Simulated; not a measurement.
Species: Si29H27(Cl)9 nanodot, groups spread as far apart as possible (charge 0, multiplicity 1).

Computed with PBE-D3(BJ)/def2-SVP. No frequencies were computed at this level.

Input:
```yaml
crystal:
  periodic: [false, false, false]
  atoms:
    - { symbol: Si, position_ang: [0.035827, 0.014289, 0.016526] }
    - { symbol: Si, position_ang: [-1.366996, -1.375212, 1.378441] }
    - { symbol: Si, position_ang: [-1.367328, 1.378163, -1.371767] }
    - { symbol: Si, position_ang: [1.425663, -1.347846, -1.404771] }
    - { symbol: Si, position_ang: [1.406515, 1.390245, 1.449058] }
    - { symbol: Si, position_ang: [-2.714347, -2.715741, -0.080989] }
    - { symbol: Si, position_ang: [-2.724351, -0.078897, -2.708059] }
    - { symbol: Si, position_ang: [-2.723525, 0.087289, 2.718586] }
    - { symbol: Si, position_ang: [-2.713852, 2.72702, 0.089399] }
    - { symbol: Si, position_ang: [-0.069918, -2.695253, -2.713795] }
    - { symbol: Si, position_ang: [0.097429, -2.729079, 2.720405] }
    - { symbol: Si, position_ang: [0.098105, 2.718724, -2.727336] }
    - { symbol: Si, position_ang: [-0.052809, 2.749626, 2.766513] }
    - { symbol: Si, position_ang: [2.740729, -2.705022, 0.083845] }
    - { symbol: Si, position_ang: [2.778544, 0.076724, -2.767893] }
    - { symbol: Si, position_ang: [2.762754, -0.062297, 2.779673] }
    - { symbol: Si, position_ang: [2.727465, 2.710907, -0.068464] }
    - { symbol: Si, position_ang: [-4.153564, -1.490856, -1.482273] }
    - { symbol: Si, position_ang: [-4.151877, 1.502903, 1.494831] }
    - { symbol: Si, position_ang: [-1.477742, -4.136363, -1.493636] }
    - { symbol: Si, position_ang: [-1.494029, -1.481875, -4.141221] }
    - { symbol: Si, position_ang: [-1.480177, 1.499501, 4.138612] }
    - { symbol: Si, position_ang: [-1.460609, 4.135699, 1.505103] }
    - { symbol: Si, position_ang: [1.51726, -4.149999, 1.488011] }
    - { symbol: Si, position_ang: [1.505464, -1.48912, 4.149362] }
    - { symbol: Si, position_ang: [1.515357, 1.484775, -4.152249] }
    - { symbol: Si, position_ang: [1.515687, 4.143894, -1.495984] }
    - { symbol: Si, position_ang: [4.149998, -1.473032, 1.520379] }
    - { symbol: Si, position_ang: [4.154515, 1.489279, -1.497789] }
    - { symbol: H, position_ang: [0.796003, 3.6019, 3.623653] }
    - { symbol: H, position_ang: [3.632057, -0.777959, -3.616487] }
    - { symbol: H, position_ang: [3.61601, 0.77798, 3.644077] }
    - { symbol: H, position_ang: [-4.868987, -2.404326, -2.396603] }
    - { symbol: H, position_ang: [-5.269265, -0.821038, -0.802262] }
    - { symbol: H, position_ang: [-5.270854, 0.836649, 0.816823] }
    - { symbol: H, position_ang: [-4.862742, 2.418989, 2.410409] }
    - { symbol: H, position_ang: [-2.390536, -4.857369, -2.405404] }
    - { symbol: H, position_ang: [-0.798013, -5.24948, -0.819537] }
    - { symbol: H, position_ang: [-2.406161, -2.396095, -4.858764] }
    - { symbol: H, position_ang: [-0.820657, -0.804871, -5.256107] }
    - { symbol: H, position_ang: [-2.388983, 2.41198, 4.860451] }
    - { symbol: H, position_ang: [-0.795365, 0.833341, 5.252455] }
    - { symbol: H, position_ang: [-2.366216, 4.87105, 2.410529] }
    - { symbol: H, position_ang: [-0.763905, 5.240454, 0.835342] }
    - { symbol: H, position_ang: [0.85302, -5.269158, 0.807484] }
    - { symbol: H, position_ang: [2.428932, -4.868403, 2.403022] }
    - { symbol: H, position_ang: [0.832424, -0.80911, 5.262812] }
    - { symbol: H, position_ang: [2.410764, -2.399781, 4.877559] }
    - { symbol: H, position_ang: [0.848919, 0.795382, -5.264527] }
    - { symbol: H, position_ang: [2.421652, 2.395357, -4.879144] }
    - { symbol: H, position_ang: [0.853348, 5.269322, -0.824385] }
    - { symbol: H, position_ang: [2.429819, 4.857042, -2.41322] }
    - { symbol: H, position_ang: [4.876185, -2.386576, 2.425507] }
    - { symbol: H, position_ang: [5.264792, -0.786333, 0.857719] }
    - { symbol: H, position_ang: [5.265671, 0.805827, -0.825102] }
    - { symbol: H, position_ang: [4.886247, 2.397702, -2.40371] }
    - { symbol: Cl, position_ang: [-3.881025, -3.89276, 1.155678] }
    - { symbol: Cl, position_ang: [3.89969, 3.898017, 1.162539] }
    - { symbol: Cl, position_ang: [-3.882409, 3.893805, -1.156489] }
    - { symbol: Cl, position_ang: [3.916579, -3.87084, -1.15852] }
    - { symbol: Cl, position_ang: [-3.8997, 1.161417, -3.872352] }
    - { symbol: Cl, position_ang: [-3.900246, -1.161606, 3.873921] }
    - { symbol: Cl, position_ang: [1.159503, -3.865964, -3.899949] }
    - { symbol: Cl, position_ang: [-1.153123, -3.908832, 3.869377] }
    - { symbol: Cl, position_ang: [-1.152318, 3.887241, -3.887915] }
basis:
  gaussian: { orbitals: def2-svp }
hamiltonian:
  xc: pbe
  dispersion: d3bj
relax:
  max_steps: 150
  f_tol: 0.02
scf:
  lower_state_search: "off"
```

Output:

```
Functional definition: PBE
these checks for a lower state are left out or cut short: stability, starts, cluster_reference, orbital_swaps, neighbouring_geometries, increment
9005 factors; their error is unknown
mean field evaluation 1: about -341339.2298 eV, gradient 4.3e1 eV
mean field evaluation 2: about -341332.5209 eV, gradient 6.6e1 eV
mean field evaluation 4: about -341346.3796 eV, gradient 9.8e0 eV
mean field evaluation 8: about -341346.7210 eV, gradient 1.0e0 eV
mean field evaluation 16: about -341345.7425 eV, gradient 5.6e-3 eV
mean field -341345.74251164 eV, -12544.2246648485 hartree, gradient 2.7e-6 eV, S^2 0.000000; 0 other end points of the search recorded, 0 dependent functions left out
reference -341345.74260828 eV, -12544.2246684001 hartree; 293, 293 occupied and 526, 526 virtual orbitals, 9005 factors
relax step   1: F+E_penalty+E_count = -341351.82610630 eV  Δ(F+E_penalty+E_count) = +0.000e0 eV  max|allowed force component| = 5.860e-1 eV/Å  Δτ_max = 0.0000 Å  (25 SCF iters, accepted)
these checks for a lower state are left out or cut short: stability, starts, cluster_reference, orbital_swaps, neighbouring_geometries, increment
9005 factors; their error is unknown
mean field evaluation 32: about -341347.6134 eV, gradient 9.3e-3 eV
mean field -341346.63761152 eV, -12544.2575591624 hartree, gradient 2.6e-6 eV, S^2 0.000000; 0 other end points of the search recorded, 0 dependent functions left out
reference -341346.63770782 eV, -12544.2575627013 hartree; 293, 293 occupied and 526, 526 virtual orbitals, 9005 factors
relax step   2: F+E_penalty+E_count = -341352.79214186 eV  Δ(F+E_penalty+E_count) = -9.660e-1 eV  max|allowed force component| = 3.746e-1 eV/Å  Δτ_max = 0.1961 Å  (26 SCF iters, accepted)
these checks for a lower state are left out or cut short: stability, starts, cluster_reference, orbital_swaps, neighbouring_geometries, increment
9005 factors; their error is unknown
mean field -341346.82318508 eV, -12544.2643788648 hartree, gradient 1.9e-6 eV, S^2 0.000000; 0 other end points of the search recorded, 0 dependent functions left out
reference -341346.82328124 eV, -12544.2643823985 hartree; 293, 293 occupied and 526, 526 virtual orbitals, 9005 factors
relax step   3: F+E_penalty+E_count = -341353.01394911 eV  Δ(F+E_penalty+E_count) = -2.218e-1 eV  max|allowed force component| = 1.211e-1 eV/Å  Δτ_max = 0.0638 Å  (22 SCF iters, accepted)
these checks for a lower state are left out or cut short: stability, starts, cluster_reference, orbital_swaps, neighbouring_geometries, increment
9005 factors; their error is unknown
mean field -341346.82014079 eV, -12544.2642669894 hartree, gradient 3.0e-6 eV, S^2 0.000000; 0 other end points of the search recorded, 0 dependent functions left out
reference -341346.82023688 eV, -12544.2642705204 hartree; 293, 293 occupied and 526, 526 virtual orbitals, 9005 factors
relax step   4: F+E_penalty+E_count = -341353.03003623 eV  Δ(F+E_penalty+E_count) = -1.609e-2 eV  max|allowed force component| = 4.227e-2 eV/Å  Δτ_max = 0.0294 Å  (21 SCF iters, accepted)
these checks for a lower state are left out or cut short: stability, starts, cluster_reference, orbital_swaps, neighbouring_geometries, increment
9005 factors; their error is unknown
mean field -341346.82275826 eV, -12544.2643631795 hartree, gradient 3.0e-6 eV, S^2 0.000000; 0 other end points of the search recorded, 0 dependent functions left out
reference -341346.82285433 eV, -12544.2643667101 hartree; 293, 293 occupied and 526, 526 virtual orbitals, 9005 factors
relax step   5: F+E_penalty+E_count = -341353.03535266 eV  Δ(F+E_penalty+E_count) = -5.316e-3 eV  max|allowed force component| = 3.841e-2 eV/Å  Δτ_max = 0.0260 Å  (21 SCF iters, accepted)
these checks for a lower state are left out or cut short: stability, starts, cluster_reference, orbital_swaps, neighbouring_geometries, increment
9005 factors; their error is unknown
mean field evaluation 64: about -341346.8278 eV, gradient 1.3e-6 eV
mean field -341346.82784605 eV, -12544.2645501522 hartree, gradient 1.7e-6 eV, S^2 0.000000; 0 other end points of the search recorded, 0 dependent functions left out
reference -341346.82794216 eV, -12544.2645536844 hartree; 293, 293 occupied and 526, 526 virtual orbitals, 9005 factors
relax step   6: F+E_penalty+E_count = -341353.03843537 eV  Δ(F+E_penalty+E_count) = -3.083e-3 eV  max|allowed force component| = 1.320e-2 eV/Å  Δτ_max = 0.0308 Å  (22 SCF iters, accepted)
Total energy: -341353.03853149 eV, -12544.4927886324 hartree
Atom 0 at    -0.002112     0.000556     0.003487 Å, force    -0.013202    -0.003574    -0.002049 eV/Å
Atom 1 at    -1.352216    -1.365403     1.367880 Å, force    -0.003470    -0.002679     0.001786 eV/Å
Atom 2 at    -1.352642     1.371573    -1.357177 Å, force    -0.003272     0.002120    -0.001300 eV/Å
Atom 3 at     1.372833    -1.336744    -1.355973 Å, force    -0.002889     0.000889     0.002456 eV/Å
Atom 4 at     1.351724     1.347773     1.371827 Å, force    -0.004952    -0.004073    -0.004584 eV/Å
Atom 5 at    -2.700975    -2.720945    -0.008504 Å, force    -0.000175     0.001172    -0.001068 eV/Å
Atom 6 at    -2.719364    -0.000083    -2.698777 Å, force    -0.001569    -0.004769     0.000525 eV/Å
Atom 7 at    -2.693851     0.022264     2.718728 Å, force    -0.003117     0.004726    -0.001357 eV/Å
Atom 8 at    -2.687881     2.739299     0.020213 Å, force    -0.001994    -0.002492     0.002584 eV/Å
Atom 9 at    -0.000908    -2.691847    -2.704727 Å, force     0.002823     0.005426     0.003961 eV/Å
Atom 10 at     0.035940    -2.712353     2.714036 Å, force     0.004719    -0.000569    -0.000819 eV/Å
Atom 11 at     0.038074     2.697865    -2.720827 Å, force     0.003696    -0.002740    -0.002137 eV/Å
Atom 12 at     0.015589     2.737880     2.725927 Å, force     0.004614    -0.000383    -0.002498 eV/Å
Atom 13 at     2.729351    -2.681731     0.020362 Å, force    -0.003798     0.003512     0.003089 eV/Å
Atom 14 at     2.750119    -0.012545    -2.730618 Å, force    -0.000501     0.001650     0.000010 eV/Å
Atom 15 at     2.727199     0.009924     2.739174 Å, force     0.001568    -0.000229    -0.003118 eV/Å
Atom 16 at     2.712589     2.675855    -0.014762 Å, force    -0.005189    -0.007310     0.000300 eV/Å
Atom 17 at    -4.083752    -1.461518    -1.446813 Å, force    -0.004061     0.001302     0.002398 eV/Å
Atom 18 at    -4.062518     1.482499     1.468805 Å, force    -0.003101    -0.003841    -0.001684 eV/Å
Atom 19 at    -1.440833    -4.089063    -1.463947 Å, force     0.002995    -0.001583    -0.002713 eV/Å
Atom 20 at    -1.462235    -1.444705    -4.074902 Å, force    -0.002064     0.001229    -0.002349 eV/Å
Atom 21 at    -1.446199     1.478991     4.090277 Å, force     0.004193     0.000685     0.000075 eV/Å
Atom 22 at    -1.438322     4.111926     1.472477 Å, force     0.001941    -0.000935    -0.001017 eV/Å
Atom 23 at     1.493021    -4.082846     1.459478 Å, force     0.002852    -0.002013    -0.001280 eV/Å
Atom 24 at     1.477533    -1.462447     4.097946 Å, force     0.000725     0.002776     0.002143 eV/Å
Atom 25 at     1.495985     1.451978    -4.093130 Å, force     0.002513    -0.003226    -0.003310 eV/Å
Atom 26 at     1.485894     4.075218    -1.464926 Å, force     0.003738     0.000418    -0.000728 eV/Å
Atom 27 at     4.099808    -1.445162     1.486908 Å, force    -0.000409     0.001593     0.000684 eV/Å
Atom 28 at     4.109009     1.449432    -1.466794 Å, force     0.000504    -0.001330    -0.000122 eV/Å
Atom 29 at     0.919341     3.585340     3.588040 Å, force     0.001124     0.003931     0.001323 eV/Å
Atom 30 at     3.604891    -0.920903    -3.578187 Å, force     0.001298    -0.003163    -0.001622 eV/Å
Atom 31 at     3.577032     0.913483     3.598897 Å, force     0.001495     0.004523     0.002430 eV/Å
Atom 32 at    -4.710950    -2.427269    -2.421941 Å, force     0.004223     0.002210     0.001529 eV/Å
Atom 33 at    -5.172681    -0.741819    -0.706115 Å, force     0.001146    -0.002969     0.001057 eV/Å
Atom 34 at    -5.160088     0.764918     0.738243 Å, force     0.002845     0.000989    -0.000901 eV/Å
Atom 35 at    -4.682231     2.450398     2.446405 Å, force     0.002457     0.000241     0.000230 eV/Å
Atom 36 at    -2.409634    -4.715066    -2.436499 Å, force     0.000363     0.001961     0.002048 eV/Å
Atom 37 at    -0.709024    -5.178109    -0.735515 Å, force    -0.002484     0.000026    -0.001088 eV/Å
Atom 38 at    -2.425771    -2.420490    -4.704532 Å, force     0.001189     0.002431     0.003407 eV/Å
Atom 39 at    -0.734300    -0.710459    -5.162760 Å, force    -0.000712     0.000682     0.000345 eV/Å
Atom 40 at    -2.433897     2.436458     4.711619 Å, force    -0.001316    -0.000735    -0.001938 eV/Å
Atom 41 at    -0.732247     0.748237     5.191016 Å, force    -0.000598    -0.000178     0.000747 eV/Å
Atom 42 at    -2.422362     4.733409     2.433153 Å, force    -0.002545     0.000421     0.000767 eV/Å
Atom 43 at    -0.721940     5.210346     0.741234 Å, force    -0.003314     0.002456     0.000363 eV/Å
Atom 44 at     0.771204    -5.179027     0.731439 Å, force     0.000357     0.001121     0.000829 eV/Å
Atom 45 at     2.465818    -4.701174     2.432653 Å, force     0.000162    -0.000942     0.000982 eV/Å
Atom 46 at     0.732638    -0.761691     5.197560 Å, force    -0.001377    -0.003416     0.000646 eV/Å
Atom 47 at     2.442388    -2.443276     4.718372 Å, force    -0.000016    -0.001976     0.000006 eV/Å
Atom 48 at     0.765417     0.746074    -5.198885 Å, force     0.001490     0.002267     0.001023 eV/Å
Atom 49 at     2.455476     2.442642    -4.706471 Å, force    -0.000115     0.002184     0.001344 eV/Å
Atom 50 at     0.759763     5.168862    -0.737173 Å, force    -0.002677    -0.000648    -0.001712 eV/Å
Atom 51 at     2.464040     4.695627    -2.431506 Å, force    -0.000200     0.001521     0.001235 eV/Å
Atom 52 at     4.715427    -2.436833     2.443877 Å, force    -0.000717    -0.000681     0.000668 eV/Å
Atom 53 at     5.204041    -0.731423     0.761834 Å, force     0.000495    -0.001113    -0.001681 eV/Å
Atom 54 at     5.210771     0.742449    -0.731439 Å, force     0.000797    -0.000513    -0.000763 eV/Å
Atom 55 at     4.726634     2.443872    -2.419518 Å, force    -0.000427     0.001481     0.000370 eV/Å
Atom 56 at    -3.912979    -3.951009     1.191123 Å, force     0.000952    -0.001525    -0.000520 eV/Å
Atom 57 at     3.888724     3.854094     1.285500 Å, force     0.003196     0.001193     0.002798 eV/Å
Atom 58 at    -3.908967     3.943942    -1.196288 Å, force     0.002683     0.003805    -0.000677 eV/Å
Atom 59 at     3.957787    -3.837089    -1.243179 Å, force     0.003550    -0.001367    -0.001027 eV/Å
Atom 60 at    -3.945381     1.203553    -3.910661 Å, force     0.001339     0.001890    -0.000406 eV/Å
Atom 61 at    -3.917591    -1.190615     3.924950 Å, force     0.002253    -0.000718     0.002165 eV/Å
Atom 62 at     1.243824    -3.851136    -3.947875 Å, force     0.001027    -0.004230    -0.002507 eV/Å
Atom 63 at    -1.177715    -3.941229     3.914073 Å, force    -0.001025     0.000514     0.000568 eV/Å
Atom 64 at    -1.177020     3.910670    -3.935687 Å, force    -0.000037     0.002573     0.000081 eV/Å
Dipole moment:     0.414498     0.162846     0.168454 e Å
Checks for a lower state left out: stability, starts, cluster_reference, orbital_swaps, neighbouring_geometries, increment
```

Cost: roughly 30 core-minutes.
